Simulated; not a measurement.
Results of a calculation; reference values are marked as such.
Exchange energies: the exact (Fock) value of the Kohn-Sham orbitals and density-functional approximations, as 100 (|E| - |E exact|)/|E exact|, negative where the magnitude is too small. Species: Cm+ [Rn] 5f7 7s2; O4+ [He] 2s2. Level of theory: non-relativistic Kohn-Sham, PBE, spin-polarised, spherical densities, point nucleus (a radial shooting solver on a logarithmic mesh with Libxc functionals). Every spin shell is full or empty, so the densities are truly spherical. Functionals are evaluated on that one density, not self-consistently.

functional            Cm+       O4+
exact (hartree)  -462.192  -5.94578
LDA                 -3.50    -12.69
revPBE              -0.26     +0.27
SOGGA               -1.67     -5.35
EV93                -0.55     +4.54
TPSS                -0.47     +0.52
SCAN                +0.01     -0.36
r2SCAN              -0.23     -0.44
MS2                 -0.68     +0.56
TASK                -1.71     -2.97

Cost: of two timed runs behind this, the shorter took 0.09 s of wall time and the longer 0.32 s, on one thread (processor not recorded).
